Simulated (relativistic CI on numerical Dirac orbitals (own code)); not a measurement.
## Level scheme of Ra XXI

Calculated at this level of theory: Dirac-Coulomb-Breit CI, KLI orbitals optimised for each configuration, a model potential for QED, unscaled Slater integrals (own radial code, finite nucleus).

Configuration list (outside the closed core [Kr] 4d10 4f14): 5s²5p⁶, 5s²5p⁵5d, 5s5p⁶5d, 5s²5p⁵5f, 5s5p⁶5f, 5s²5p⁵5g, 5s²5p⁵6s, 5s5p⁶5g, 5s²5p⁵6p, 5p⁶5d², 5p⁵5d³, 5p⁵5d²5f, 5p⁵5d²5g, 5p⁵5d²6s. Double excitations out of closed p, d and f shells are left out; levels of such configurations are missing from the list, as are those of other unlisted configurations, and high levels can miss mixing partners. These lack a partner that the ground configuration has and come out too high: 5s²5p⁵6p.

```
No.  Configuration  Term  J  E (cm⁻¹)    %  Landé g       jj configuration (%)
  1         5s²5p⁶    ¹S  0         0  100                        closed (100)
  2       5s²5p⁵5d   ³P°  0    673974  100                 5p3/2^3 5d3/2 (100)
  3       5s²5p⁵5d   ³P°  1    692741   77    1.266         5p3/2^3 5d3/2 (91)
  4       5s²5p⁵5d   ³F°  3    707718   59    1.076         5p3/2^3 5d3/2 (99)
  5       5s²5p⁵5d   ³D°  2    713605   54    1.100         5p3/2^3 5d3/2 (98)
  6       5s²5p⁵5d   ³F°  4    754699  100    1.249        5p3/2^3 5d5/2 (100)
  7       5s²5p⁵5d   ¹D°  2    766538   49    1.187         5p3/2^3 5d5/2 (98)
  8       5s²5p⁵5d   ³D°  3    790860   68    1.225        5p3/2^3 5d5/2 (100)
  9       5s²5p⁵5d   ³D°  1    865071   46    0.849         5p3/2^3 5d5/2 (83)
 10       5s²5p⁵5d   ³F°  2   1075174   71    0.773  5p1/2 5p3/2^4 5d3/2 (100)
 11       5s²5p⁵5d   ³P°  2   1143066   42    1.267  5p1/2 5p3/2^4 5d5/2 (100)
 12       5s²5p⁵5d   ³F°  3   1152710   40    1.111  5p1/2 5p3/2^4 5d5/2 (100)
 13       5s²5p⁵5d   ¹P°  1   1172684   61    0.880   5p1/2 5p3/2^4 5d3/2 (92)
 14        5s5p⁶5d    ³D  1   1546732   62    0.498              5s 5d3/2 (62)
 15       5s²5p⁵6s   ³P°  2   1562761  100    1.499           5p3/2^3 6s (100)
 16        5s5p⁶5d    ³D  2   1568806   60    1.137              5s 5d3/2 (53)
 17       5s²5p⁵6s   ¹P°  1   1572019   65    1.172           5p3/2^3 6s (100)
 18        5s5p⁶5d    ³D  3   1614715   53    1.281              5s 5d5/2 (53)
 19       5s²5p⁵5f    ³G  4   1651075   58    1.042         5p3/2^3 5f5/2 (99)
 20       5s²5p⁵5f    ³G  5   1653279  100    1.199        5p3/2^3 5f7/2 (100)
 21       5s²5p⁵5f    ¹F  3   1665202   40    0.957         5p3/2^3 5f5/2 (92)
 22        5s5p⁶5d    ¹D  2   1670924   53    1.028              5s 5d3/2 (46)
 23       5s²5p⁵5f    ³F  4   1680936   67    1.169         5p3/2^3 5f7/2 (99)
 24       5s²5p⁵5f    ³D  1   1684283   62    0.498         5p3/2^3 5f5/2 (62)
 25       5s²5p⁵5f    ³F  2   1692011   42    0.872         5p3/2^3 5f5/2 (50)
 26        5s5p⁶5d    ³D  3   1707895   45    1.230         5p3/2^3 5f7/2 (52)
 27        5s5p⁶5d    ¹D  2   1721057   29    1.070              5s 5d5/2 (53)
 28       5s²5p⁵6p    ³P  1   1768768   47    1.561         5p3/2^3 6p1/2 (99)
 29       5s²5p⁵6p    ³D  2   1773176   51    1.159        5p3/2^3 6p1/2 (100)
 30       5s²5p⁵6p    ³D  3   1912644  100    1.333        5p3/2^3 6p3/2 (100)
```

Energies count from the lowest computed level; ° marks odd parity. Filled j subshells are mostly left out of the jj labels.

The mean weight of the leading LS term, summed over parents, in these 30 levels is 63 %, and that of the leading jj configuration (from the same eigenvectors) 86 %, so jj coupling describes them better and the LS labels are nominal.

At this charge energies of transitions that change n are usually good to better than 1 %, and those within a shell (Δn = 0) to a few per cent.

LS names give the leading component of a level, which can be under half, so a name can repeat, a term be missing and a line seem to break the LS rules.

The calculation behind this needed 1.2 s on one thread of Intel Xeon 6975P-C (Granite Rapids). The host was shared with other jobs.
